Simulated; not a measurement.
Results of a calculation; reference values are marked as such.
All-electron atom: the cerium ion Ce4+ in [Xe].

Level of theory: scalar-relativistic Kohn-Sham, BLYP, spin-polarised, spherical densities, finite nucleus; Fermi nuclear charge, rms radius 4.8771 fm (a radial shooting solver on a logarithmic mesh with Libxc functionals).

Energy parts (eV):
part                      energy
total                 -241040.37
kinetic                255475.93
electron-nucleus      -581476.52
Hartree                 90634.03
exchange-correlation    -5673.82

Orbitals (lengths in bohr, moments of r in powers of bohr):
[
 {"orbital": "1s", "occ.": "2", "eigenvalue (eV)": "-40315.52", "<r>": "0.02457"},
 {"orbital": "2s", "occ.": "2", "eigenvalue (eV)": "-6492.869", "<r>": "0.1052"},
 {"orbital": "2p", "occ.": "6", "eigenvalue (eV)": "-5820.292", "<r>": "0.09236"},
 {"orbital": "3s", "occ.": "2", "eigenvalue (eV)": "-1433.985", "<r>": "0.2787"},
 {"orbital": "3p", "occ.": "6", "eigenvalue (eV)": "-1220.078", "<r>": "0.2767"},
 {"orbital": "3d", "occ.": "10", "eigenvalue (eV)": "-915.9431", "<r>": "0.2536"},
 {"orbital": "4s", "occ.": "2", "eigenvalue (eV)": "-325.1857", "<r>": "0.6353"},
 {"orbital": "4p", "occ.": "6", "eigenvalue (eV)": "-255.0686", "<r>": "0.6718"},
 {"orbital": "4d", "occ.": "10", "eigenvalue (eV)": "-154.0369", "<r>": "0.7369"},
 {"orbital": "5s", "occ.": "2", "eigenvalue (eV)": "-78.6615", "<r>": "1.459"},
 {"orbital": "5p", "occ.": "6", "eigenvalue (eV)": "-59.8296", "<r>": "1.645"},
 {"orbital": "4f", "occ.": "0", "eigenvalue (eV)": "-47.0098", "<r>": "0.9668"},
 {"orbital": "5d", "occ.": "0", "eigenvalue (eV)": "-35.3414", "<r>": "2.139"},
 {"orbital": "6s", "occ.": "0", "eigenvalue (eV)": "-29.8165", "<r>": "3.099"},
 {"orbital": "6p", "occ.": "0", "eigenvalue (eV)": "-24.3271", "<r>": "3.505"}
]

The highest occupied level is 5p at -59.830 eV. The density falls to 0.001 e/bohr^3 at r = 3.32 bohr.

Time and hardware: the calculation behind this took 0.24 s (wall time) on one thread (processor not recorded).
